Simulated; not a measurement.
Consider the formal exchange of groups at the Si–H bond: `N[SiH](F)P` + `C/C=C(\C)I` → `C[Si](N)(F)P` + `C=C(C)I`.

Computed with an electronic-structure code on PBE0-D4/def2-TZVP structures; ΔE is electronic, products minus reactants. CCSD(T)/CBS is the MP2 limit (def2-TZVPP, def2-QZVPP) plus CCSD(T) − MP2 in def2-TZVPP, frozen cores. DFT in def2-TZVPP. B3LYP here is the variant with VWN-RPA as its local correlation; programs differ in this. def2 core potentials past Kr. For I outer-core shells are correlated without core-valence functions, which leaves a few kJ/mol of doubt a bond. Each species was taken in one conformer, which may not be the lowest.

```csv
level,ΔE (kcal/mol),difference from CCSD(T)/CBS
PBE-D4,-10.3,0.5
PBE0-D4,-10.5,0.3
B3LYP-D4,-10.8,0.0
ωB97X-V,-10.6,0.2
ωB97M-V,-11.4,-0.6
B2PLYP,-10.4,0.4
r2SCAN,-11.3,-0.5
PBE0,-10.2,0.6
HF/def2-TZVPP,-10.2,0.6
SCS-MP2/def2-TZVPP,-10.1,0.7
CCSD(T)/def2-TZVPP,-10.6,0.2
HF/def2-QZVPP,-10.2,0.6
MP2/def2-QZVPP,-10.6,0.2
SCS-MP2/def2-QZVPP,-10.2,0.6
MP2/CBS(def2),-10.7,0.1
CCSD/CBS(def2),-10.8,0.0
CCSD(T)/CBS,-10.8,0
```

Largest T1 diagnostic among the species: 0.012.

CCSD(T)/CBS has its own doubt, a few kJ/mol and more with outer-core shells, so smaller differences from it don't rank the levels.

Wall-clock times of runs on species here (9 to 12 atoms): PBE-D4/def2-TZVPP single point (4 runs), 2.1 to 6 s each; PBE0-D4/def2-TZVP vibrational analysis (2 runs), 3.1 to 3.6 min each. They ran on 2 to 4 threads of various AMD EPYC and Arm Neoverse processors. The hosts were shared, so the times are rough. The program was a development build.
